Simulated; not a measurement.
Reactions of C8H16 (`CC1(C)CCCCC1`).

Gas-phase electronic energies from the program, PBE0-D4/def2-TZVP geometries. CCSD(T)/CBS is the MP2 limit (def2-TZVPP, def2-QZVPP) plus CCSD(T) − MP2 in def2-TZVPP, frozen cores. DFT in def2-TZVPP. Each species was taken in one conformer, which may not be the lowest.

| reaction | ωB97M-V (kJ/mol) | B2PLYP (kJ/mol) | PBE-D4 (kJ/mol) | CCSD(T)/CBS(def2) (kJ/mol) |
| --- | --- | --- | --- | --- |
| `CC1(C)CCCCC1` + `[BH2][AlH][OH]` → `[BH2][AlH][O]C` + `CC1CCCCC1` | 64 | 56 | 58 | 70 |
| `CC1(C)CCCCC1` + `c1cnoc1` → `Cc1ccno1` + `CC1CCCCC1` | -20 | -27 | -25 | -18 |
| `CC1(C)CCCCC1` + `[SiH3]SCS` → `CSCS[SiH3]` + `CC1CCCCC1` | 1 | -4 | -7 | 2 |
| `CC1(C)CCCCC1` + silanol → `CO[SiH3]` + `CC1CCCCC1` | 57 | 49 | 52 | 62 |

Largest T1 diagnostic: 0.016, for `c1cnoc1`.

Wall times of runs on species here: PBE0-D4/def2-TZVP vibrational analysis (8 runs), 22 s to 3.5 min each. They ran on 2 to 4 threads of various Arm Neoverse and Intel Xeon processors (where recorded). Some shared hosts; development build.
